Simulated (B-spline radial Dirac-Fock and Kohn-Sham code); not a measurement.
## Run log: Bk³⁺

ΔSCF core binding energies without Breit or QED terms, calculated with a radial B-spline solver. Keys: rel is the Hamiltonian (dirac, or spin-free x2c and nr, where L3 and M5 stand for the whole 2p and 3d shells), method is hf or an exchange,correlation pair (spin-unpolarised, also for the hole states), nuc the nuclear model, radius_factor scales its radius, rmax is the box in bohr, h the logarithmic mesh step, order the B-spline order, points the quadrature points per cell, c_factor scales the speed of light, and damp, ndamp, maxit and tol steer the iteration. The run stops when the commutator error falls below 10·tol·max(1, Z/10), or the numerical noise floor, and the energy has settled to about 1e-8 Ha; the virial ratio is −V/T.

Input (task.json):

```json
{"items": [{"Z": 97, "q": 3, "cfg": [[1, 0, 2], [2, 0, 2], [2, 1, 6], [3, 0, 2], [3, 1, 6], [3, 2, 10], [4, 0, 2], [4, 1, 6], [4, 2, 10], [4, 3, 14], [5, 0, 2], [5, 1, 6], [5, 2, 10], [5, 3, 8], [6, 0, 2], [6, 1, 6]], "A": 247, "rrms": 5.8153, "do": "settings", "holes": ["K", "L3", "M5"],
  "settings": [{"rel": "dirac", "method": "hf", "nuc": "fermi", "radius_factor": 1.0, "rmax": 80.0, "h": 0.3, "order": 8, "points": 10, "c_factor": 1.0, "maxit": 60, "damp": 0.5, "ndamp": 3, "tol": 1e-08}]}]}
```

Command: `python xray2_run.py task.json out`

Ground-state iterations:

```
iter   energy (Ha)        error
   1   -32157.91797263  4.54e+00
   2   -32173.76418785  7.48e-01
   3   -32181.44738482  2.23e-01
   4   -32182.08859765  8.58e-02
   5   -32182.15951623  2.40e-02
   6   -32182.16941478  8.79e-03
   7   -32182.17068455  2.06e-03
   8   -32182.17079489  7.07e-04
   9   -32182.17080281  4.33e-05
  10   -32182.17080285  7.00e-06
  11   -32182.17080285  1.95e-07
```

The ground state converged in 11 iterations, with total energy -32182.17080 Ha, virial ratio 1.79363 and highest orbital energy -38.15 eV. ΔSCF binding energies: K (1s) 132473.4 eV, L3 (2p3/2) 19540.1 eV, M5 (3d5/2) 4172.5 eV.
